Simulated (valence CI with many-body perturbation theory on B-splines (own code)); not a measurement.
# E1 transitions of Po²⁺

Computed by valence CI with perturbative core correlation (CI+MBPT): four valence electrons over a frozen Dirac-Fock core [Xe] 4f14 5d10, radial functions for each j: 11 s, 11 p, 10 d, 8 f, 5 g, 2 h, with the one-electron correlation potential Σ1 (screened to all orders), the two-electron term Σ2, the three-electron term Σ3, Breit, model QED; selected single and double excitations, second order for the rest, scaled by the run's own slope (own B-spline code, finite nucleus).

No measured levels were compared; by estimate levels hold to about 250 cm⁻¹ or 0.2 % of their energy and the worst to 1 %, as in measured heavy ions of charge 2 to 7. Among the levels kept, up to 640 cm⁻¹ of a level comes from second order outside the variational space, and about a tenth of that is noise between levels of different J, which matters for small intervals. The list stops below the first excitations out of the core.

Lines 51 to 100 of 577 in falling wavelength, among levels below 193244 cm⁻¹, chosen from the strongest by gf and those to the six lowest levels. Wavelengths and rates use the calculated energies, so an error of 200 cm⁻¹ moves a line at 1577 nm by 3.2 % and its rate by three times that or more. Electric multipoles are in the length gauge, E1 and E2 with the static RPA response of the core. Weak lines are less certain than strong ones. Lines between different terms over intervals too small for the method are left out, as are lines whose strength nearly cancels. Where a level lies close to another of its J and parity, the split of strength between their lines is uncertain. The highest levels of a list are the least certain.

Levels are named by their leading jj configuration (3d3/2^4 stands for four electrons in 3d with j = 3/2), which in mixed levels can hold well under half, so a name can repeat and another be missing. Letters in brackets count levels of one name in rising energy.

| λ vac (nm) | Upper | Lower | A (s⁻¹) | S (a.u.) |
| --- | --- | --- | --- | --- |
| 1577 | (6s^2 6p1/2 7f7/2) J=3 | (6s^2 6p1/2 8d5/2) J=3 | 1.17e+06 | 1.59e+01 |
| 1572 | (6s^2 6p1/2 7f7/2) J=3 | (6s^2 6p1/2 8d5/2) J=2 | 2.88e+07 | 3.86e+02 |
| 1569 | (6s^2 6p1/2 8d3/2) J=2 | (6s^2 6p1/2 6f5/2) J=2 | 6.14e+05 | 5.85e+00 |
| 1567 | (6s^2 6p1/2 7f5/2) J=2 [a] | (6s^2 6p1/2 8d3/2) J=1 | 1.06e+07 | 1.01e+02 |
| 1509 | (6s^2 6p1/2 7f7/2) J=4 | (6s^2 6p1/2 8d5/2) J=3 | 3.38e+07 | 5.17e+02 |
| 1484 | (6s^2 6p1/2 9p3/2) J=1 | (6s^2 6p1/2 9s) J=1 | 6.52e+06 | 3.15e+01 |
| 1481 | (6s^2 6p1/2 8d3/2) J=2 | (6s^2 6p1/2 6f5/2) J=3 [b] | 7.47e+06 | 5.99e+01 |
| 1460 | (6s^2 6p1/2 9p3/2) J=1 | (6s^2 6p1/2 9s) J=0 | 1.01e+07 | 4.67e+01 |
| 1441 | (6s^2 6p1/2 7f5/2) J=3 | (6s^2 6p1/2 8d3/2) J=2 | 3.54e+07 | 3.66e+02 |
| 1415 | (6s^2 6p1/2 8d3/2) J=1 | (6s^2 6p1/2 6f5/2) J=2 | 9.64e+06 | 4.04e+01 |
| 1414 | (6s^2 6p1/2 8d5/2) J=2 | (5f5/2 6s^2 6p3/2) J=3 | 4.51e+06 | 3.15e+01 |
| 1413 | (6s^2 6p1/2 7f5/2) J=2 [a] | (6s^2 6p1/2 8d3/2) J=2 | 1.74e+06 | 1.21e+01 |
| 1410 | (6s^2 6p1/2 8d5/2) J=3 | (5f5/2 6s^2 6p3/2) J=3 | 2.85e+05 | 2.76e+00 |
| 1406 | (6s^2 6p1/2 7f7/2) J=3 | (6s^2 6p1/2 8d3/2) J=2 | 3.84e+05 | 3.69e+00 |
| 1404 | (6s^2 6p1/2 8d5/2) J=2 | (6s^2 6p1/2 6f5/2) J=2 | 5.43e+05 | 3.71e+00 |
| 1393 | (6s^2 6p1/2 7f5/2) J=2 [b] | (6s^2 6p1/2 8d5/2) J=2 | 1.69e+06 | 1.13e+01 |
| 1383 | (6s^2 6p1/2 7f5/2) J=2 [b] | (6s^2 6p1/2 8d3/2) J=1 | 1.93e+07 | 1.26e+02 |
| 1360 | (6s^2 6p1/2 8d5/2) J=3 | (6s^2 6p1/2 6f7/2) J=4 | 1.04e+07 | 9.04e+01 |
| 1350 | (6s^2 6p1/2 8d3/2) J=2 | (6s^2 6p1/2 6f5/2) J=3 [a] | 3.06e+06 | 1.86e+01 |
| 1333 | (6s^2 6p1/2 8d5/2) J=2 | (6s^2 6p1/2 6f5/2) J=3 [b] | 2.76e+06 | 1.61e+01 |
| 1279 | (6s^2 6p1/2 8p3/2) J=2 | (6s^2 6p1/2 7d3/2) J=2 | 1.60e+06 | 8.29e+00 |
| 1267 | (6s 6p1/2^2 7s) J=0 | (6s^2 6p1/2 8d3/2) J=1 | 2.41e+06 | 2.42e+00 |
| 1266 | (6s^2 6p3/2 7p1/2) J=1 | (6s 6p1/2 6p3/2^2) J=2 [b] | 1.40e+06 | 4.19e+00 |
| 1262 | (6s^2 6p1/2 7f5/2) J=2 [b] | (6s^2 6p1/2 8d3/2) J=2 | 2.59e+06 | 1.28e+01 |
| 1255 | (6s^2 6p3/2 6d3/2) J=3 | (6s^2 6p1/2 7p3/2) J=2 | 4.99e+05 | 3.41e+00 |
| 1226 | (6s^2 6p1/2 8d5/2) J=2 | (6s^2 6p1/2 6f5/2) J=3 [a] | 3.28e+06 | 1.49e+01 |
| 1223 | (6s^2 6p1/2 8d5/2) J=3 | (6s^2 6p1/2 6f5/2) J=3 [a] | 4.08e+05 | 2.57e+00 |
| 1189 | (6s^2 6p3/2 7p3/2) J=0 | (6s^2 6p1/2 8s) J=1 | 6.13e+06 | 5.08e+00 |
| 1162 | (6s^2 6p3/2 7p3/2) J=2 | (6s^2 6p3/2 6d5/2) J=1 | 7.02e+05 | 2.72e+00 |
| 1161 | (6s^2 6p1/2 8p1/2) J=1 | (6s^2 6p1/2 8s) J=1 | 1.81e+07 | 4.19e+01 |
| 1157 | (6s^2 6p3/2 7p1/2) J=2 | (6s 6p1/2 6p3/2^2) J=2 [b] | 1.14e+06 | 4.34e+00 |
| 1139 | (6s^2 6p1/2 7p1/2) J=0 | (6s^2 6p1/2 6d3/2) J=1 | 7.15e+06 | 5.21e+00 |
| 1133 | (5f7/2 6s^2 6p1/2) J=4 | (6s^2 6p3/2 6d3/2) J=3 | 5.41e+05 | 3.49e+00 |
| 1117 | (6s^2 6p3/2 7p1/2) J=1 | (6s^2 6p3/2 6d3/2) J=1 | 1.64e+06 | 3.38e+00 |
| 1113 | (6s^2 6p3/2 7d3/2) J=3 | (5f5/2 6s^2 6p3/2) J=4 | 1.18e+06 | 5.61e+00 |
| 1108 | (6s^2 6p1/2 8p1/2) J=1 | (6s^2 6p1/2 8s) J=0 | 9.99e+06 | 2.01e+01 |
| 1106 | (6s^2 6p1/2 7f5/2) J=3 | (5g7/2 6s^2 6p1/2) J=3 | 3.92e+05 | 1.83e+00 |
| 1103 | (6s^2 6p1/2 7f5/2) J=3 | (5g7/2 6s^2 6p1/2) J=4 | 6.07e+06 | 2.81e+01 |
| 1102 | (6s^2 6p3/2 7p1/2) J=1 | (6s^2 6p3/2 6d3/2) J=0 | 7.49e+05 | 1.48e+00 |
| 1100 | (6s^2 6p1/2 7f5/2) J=3 | (5g9/2 6s^2 6p1/2) J=4 | 4.87e+05 | 2.24e+00 |
| 1089 | (6s^2 6p1/2 7f5/2) J=2 [a] | (5g7/2 6s^2 6p1/2) J=3 | 2.82e+06 | 8.98e+00 |
| 1082 | (6s^2 6p1/2 7f7/2) J=3 | (5g7/2 6s^2 6p1/2) J=4 | 5.96e+05 | 2.61e+00 |
| 1080 | (6s^2 6p1/2 7f7/2) J=3 | (5g9/2 6s^2 6p1/2) J=4 | 5.68e+06 | 2.47e+01 |
| 1076 | (6s^2 6p3/2 7d5/2) J=2 | (5f7/2 6s^2 6p3/2) J=2 | 9.13e+05 | 2.81e+00 |
| 1051 | (6s^2 6p1/2 7f7/2) J=4 | (5g9/2 6s^2 6p1/2) J=5 | 5.72e+06 | 2.95e+01 |
| 1032 | (6s^2 6p3/2 7p1/2) J=2 | (6s^2 6p3/2 6d3/2) J=1 | 7.38e+05 | 2.00e+00 |
| 1028 | (6s^2 6p1/2 7d3/2) J=2 | (5f5/2 6s^2 6p1/2) J=2 | 9.45e+05 | 2.53e+00 |
| 1028 | (6s^2 6p1/2 6f5/2) J=3 [a] | (6s 6p3/2^3) J=2 | 4.30e+06 | 1.61e+01 |
| 997.1 | (6s^2 6p1/2 7f5/2) J=2 [b] | (5g7/2 6s^2 6p1/2) J=3 | 2.76e+06 | 6.76e+00 |
| 996.5 | (6s^2 6p1/2 7p3/2) J=2 | (6s 6p1/2 6p3/2^2) J=3 | 1.96e+06 | 4.79e+00 |

Time and hardware: the calculation behind this took 6 min (wall time) on one thread of Intel Xeon at 2.3 GHz. The host was shared with other jobs, which can slow a run.
